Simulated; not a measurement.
Results of a calculation; reference values are marked as such.
Pt3+, 75 electrons, occupied as [Kr] 4d10 4f14 5s2 5p5.5 5d7 5f0.5 (fractional occupations, a model configuration). Code: a radial shooting solver on a logarithmic mesh with Libxc functionals. Model: scalar-relativistic Kohn-Sham, r2SCAN, spin-polarised, spherical densities, finite nucleus; open shells are filled with parallel spins first (spin-orbit coupling, left out, can overturn this in heavy ions); meta-GGA in the generalised Kohn-Sham scheme; Fermi nuclear charge, rms radius 5.427 fm.

Local quantities along the radius. ELF = 1/(1 + alpha^2) is the electron localisation function; alpha = (tau - tau_W)/tau_unif compares the Pauli kinetic energy density with that of the uniform gas (summed over spins); s = |grad rho|/(2 (3 pi^2)^(1/3) rho^(4/3)) is the reduced gradient; 4 pi r^2 rho is in e/bohr; r v_xc is r times the local exchange-correlation potential of spin up (hartree bohr, multiplicative part alone). tau is taken from the large components.

r (bohr),ELF,alpha,s,4 pi r^2 rho,r v_xc
0.0006438,1.000,0.02141,1.143,5.003,-0.1223
0.0008795,1.000,0.02235,0.9572,8.067,-0.1399
0.001211,0.999,0.02407,0.8160,12.97,-0.1655
0.001655,0.999,0.02688,0.7175,20.22,-0.1988
0.002279,0.999,0.03164,0.6495,31.02,-0.2429
0.003113,0.998,0.03949,0.6105,45.43,-0.2963
0.004287,0.997,0.05386,0.5958,63.90,-0.3618
0.005857,0.994,0.08090,0.6056,83.46,-0.4352
0.008066,0.981,0.1404,0.6405,100.4,-0.5189
0.01102,0.928,0.2790,0.6937,107.9,-0.6077
0.01517,0.715,0.6319,0.7303,103.6,-0.6379
0.02073,0.395,1.237,0.6336,95.97,-0.5762
0.02855,0.366,1.315,0.3744,102.8,-0.6993
0.039,0.621,0.7812,0.2822,129.0,-0.9336
0.05328,0.741,0.5909,0.3834,145.9,-1.073
0.07338,0.523,0.9544,0.4820,126.8,-1.049
0.1002,0.357,1.342,0.2924,113.6,-1.006
0.138,0.656,0.7247,0.2421,133.9,-1.452
0.1886,0.643,0.7444,0.4594,113.4,-1.442
0.2597,0.273,1.631,0.3440,73.12,-1.097
0.3548,0.624,0.7765,0.1811,85.32,-1.693
0.4886,0.673,0.6972,0.4391,70.02,-1.696
0.6675,0.351,1.360,0.5857,33.27,-1.326
0.9193,0.485,1.030,0.4194,20.42,-1.445
1.256,0.644,0.7443,0.6057,13.15,-1.450
1.73,0.405,1.211,1.044,5.136,-1.150
2.363,0.094,3.096,1.872,1.261,-0.6240
3.228,0.008,10.96,2.404,0.2618,-0.4944
4.445,0.007,11.84,1.866,0.1161,-0.4428
6.073,0.003,17.02,3.803,0.04469,-0.3828
8.363,0.000,56.68,11.65,0.005318,-0.2047
11.43,0.000,527.5,54.07,0.0001371,-0.05155

On this mesh the ELF has minima near r = 0.024, 0.10, 0.26, 0.78 bohr, which separate the shells, and maxima near 0.053 (0.74), 0.16 (0.72), 0.42 (0.72), 1.3 (0.64).

Self-consistent cycle (total energy in hartree, residual of the potential): 1: -18375.99617, 2e+01; 2: -18401.32149, 8e+00; 3: -18407.70062, 1e+00; 4: -18407.87781, 1e+00; 5: -18408.04352, 8e-02; 6: -18408.05601, 4e-02; 7: -18408.05631, 1e-02; 8: -18408.05637, 8e-04; 9: -18408.05638, 4e-05; 10: -18408.05638, 2e-05; 11: -18408.05637, 3e-07.

Timing: the run behind this needed 0.35 s of wall time on one thread of Arm Neoverse N1. The host was shared with other jobs, which can slow a run.
